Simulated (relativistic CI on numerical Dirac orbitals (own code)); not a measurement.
## Ac55+: sensitivity of the levels to the model

Base calculation: Dirac-Coulomb-Breit CI, orbitals from a KLI potential per configuration, model QED (radiative potential, 1s self-energy scaled to tabulated hydrogen-like ionisation energies), unscaled Slater integrals.

Configuration list (outside the closed core [Ar] 3d10): 4s2.4p4, 4s.4p5, 4s2.4p3.4d, 4p6, 4s2.4p3.4f, 4s.4p4.4d, 4s.4p4.4f, 4s2.4p2.4d.4f, 4p5.4d, 4s.4p3.4d2, 4p5.4f, 4p4.4d2, 4p3.4d3, 4p3.4d2.4f. Double excitations out of closed p, d and f shells are left out; levels of such configurations are missing from the list, as are those of other unlisted configurations, and high levels can miss mixing partners.

Variants: (1) one mean potential for all configurations; (2) only the first 3 configurations. Shifts of the energy above 4s2.4p4 3P_2, in eV, for the lowest level and the first level of each name with at least 55 % of one term (blank where a level changes its place among those of its configuration and J or its character, or is not in the variant):

| Level | Base | Δ(1) | Δ(2) |
| --- | --- | --- | --- |
| 4s2.4p4 3P_2 | 0.000 | 0.000 | 0.000 |
| 4s2.4p4 1S_0 | 13.205 | -0.002 | -0.762 |
| 4s2.4p3.4d 3P°_0 | 210.182 | -0.021 | +1.454 |
| 4s2.4p4 3P_1 | 253.015 | +0.004 | +0.542 |
| 4s2.4p4 1D_2 | 258.832 | +0.004 | +0.865 |
| 4s.4p5 3P°_2 | 395.804 | +0.043 | +1.984 |
| 4s2.4p3.4f 3D_1 | 513.064 | -0.198 |  |
| 4s2.4p3.4d 3G°_5 | 515.979 | -0.030 | +1.775 |
| 4s2.4p4 3P_0 | 516.980 | +0.008 | +1.561 |
| 4s.4p4.4d 3D_1 | 622.035 | +0.017 |  |
| 4s.4p4.4d 3P_0 | 627.398 | +0.017 |  |
| 4s.4p4.4d 5F_5 | 650.221 | +0.010 |  |
| 4s.4p5 3P°_0 | 651.395 | +0.042 | +3.188 |

At this charge energies of transitions that change n are usually good to better than 1 %, and those within a shell (Δn = 0) to a few per cent.

Ionisation energy from the two ground configurations alone: base 3408.92 eV. The NIST ASD value (theoretical) is 3409 eV.

LS names give the leading component of a level, which can be under half, so a name can repeat, a term be missing and a line seem to break the LS rules.

Time and hardware: 3 timed runs behind this took 0.096 to 3.9 s of wall time each, on one thread of Arm Neoverse N1 or Intel Xeon 6975P-C (Granite Rapids). The hosts were shared, so the times are rough.
